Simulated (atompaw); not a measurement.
## How hard is this copper PAW (atompaw) potential?

- Element: Cu (Z = 29)
- Generator: atompaw 4.2.0.5
- Type: PAW
- Functional: PBEsol
- Relativity: scalar-relativistic
- Frozen core: [Ar]
- Valence charge: 11
- Reference configuration: 3d10 4s1 4p0
- Partial waves: 4s (bound): rc 3.00 bohr; 4s channel at 1.45 Ry: rc 3.00 bohr; 4p (bound, empty): rc 3.00 bohr; 4p channel at 1.6 Ry: rc 3.00 bohr; 3d (bound): rc 1.35 bohr; 3d channel at -0.05 Ry: rc 1.35 bohr
- Local potential: bessel scheme, radius 2.05 bohr
- Core correction: smooth core density matched at 2.40 bohr
- Augmentation charge: sinc compensation charge, radius 2.60 bohr; PAW radius 3.00 bohr; waves and projectors: custom polynom gramschmidtortho

The pseudo-atom Hamiltonian at the reference potential is diagonalised in spherical Bessel functions j_l(qr) that vanish at 20 bohr, with q² up to the cutoff. All-electron valence levels (Ry): 4s -0.3387, 4p -0.0468, 3d -0.3719.

Task: How do the lowest levels (Ry) of each channel move with the cutoff, and are there ghosts?

Result:

```
cutoff (Ry)     s #1    s #2     p #1     d #1    f #1  Σ f·Δε (mRy)
          8  -0.3387  0.0101  -0.0466   0.0643  0.1124        4361.9
         15  -0.3387  0.0101  -0.0466   0.0640  0.1124        4359.3
         25  -0.3387  0.0101  -0.0466   0.0189  0.1124        3907.6
         40  -0.3387  0.0101  -0.0466  -0.3457  0.1124         261.8
         60  -0.3387  0.0101  -0.0466  -0.3692  0.1124          27.2
         90  -0.3387  0.0101  -0.0466  -0.3715  0.1124           3.8
        120  -0.3387  0.0101  -0.0466  -0.3717  0.1124           1.6
        180  -0.3387  0.0101  -0.0466  -0.3719  0.1124           0.2
        400  -0.3387  0.0101  -0.0466  -0.3719  0.1124           0.0
```

Result: no extra level below or beside the all-electron valence levels (s, p, d, f tested); 10 mRy is reached at 90 Ry and 1 mRy at 140 Ry.

The atompaw run behind this took 4.6 s on one thread (processor not recorded).
